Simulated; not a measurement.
Results of a calculation; reference values are marked as such.
Pu, 94 electrons, occupied as [Xe] 4f14 5d10 5f6 6s1 6p6 7s2 6f1 (not the ground configuration). Code: a radial shooting solver on a logarithmic mesh with Libxc functionals. Model: Dirac Kohn-Sham, PBE, spin-unpolarised, spherical densities, point nucleus; open shells are shared between the two j in proportion to 2j + 1.

X-ray form factor f0, the Fourier transform of the density (f0(0) = 94):

| sin(theta)/lambda (1/angstrom) | f0 (electrons) |
|---|---|
| 0.05 | 91.525 |
| 0.1 | 88.016 |
| 0.15 | 83.592 |
| 0.2 | 79.035 |
| 0.25 | 74.597 |
| 0.3 | 70.383 |
| 0.4 | 62.874 |
| 0.5 | 56.610 |
| 0.6 | 51.328 |
| 0.8 | 42.861 |
| 1 | 36.445 |
| 1.25 | 30.250 |
| 1.5 | 25.285 |
| 2 | 18.336 |

Timing: the calculation behind this took 0.26 s on one thread (processor not recorded).
